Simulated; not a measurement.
Reactions of CH$_{7}$NOSi, SMILES `N[SiH2]CO`.

Computed with an electronic-structure code on PBE0-D4/def2-TZVP structures; ΔE is electronic, products minus reactants. CBS: MP2 limit from def2 TZ/QZ plus the TZ coupled-cluster correction, frozen cores. This one scheme is used for every species. Elements past krypton have def2 core potentials. For Sn outer-core shells are correlated without core-valence functions, which leaves a few kJ/mol of doubt a bond. Each species was taken in one conformer, which may not be the lowest.

(1) Order these by ΔE at CCSD(T)/CBS, lowest first. (Estimate.)
A. `N[SiH2]CO` + `N[SiH2][O][SnH3]` → `N[SiH2][SnH3]` + `N[SiH2]OCO`
B. `N[SiH2]CO` + `CCCCCCC` → `CCCCC(CC)CO` + `N[SiH3]`
C. `N[SiH2]CO` + `O[SiH3]` → `OC[SiH2]O[SiH3]` + NH₃

Largest T1 diagnostic: 0.013, for `N[SiH2][O][SnH3]`.

Results:

(1) C (-15.4 kcal/mol), B (+4.7 kcal/mol), A (+13.5 kcal/mol).

Wall-clock times of runs on species here: PBE0-D4/def2-TZVP relaxation (10 runs), 2.4 s to 2.5 min each. They ran on 2 to 4 threads of various AMD EPYC and Arm Neoverse processors (where recorded), plus one NVIDIA H100 GPU for 2 of the runs. Some shared hosts and GPUs; development build.
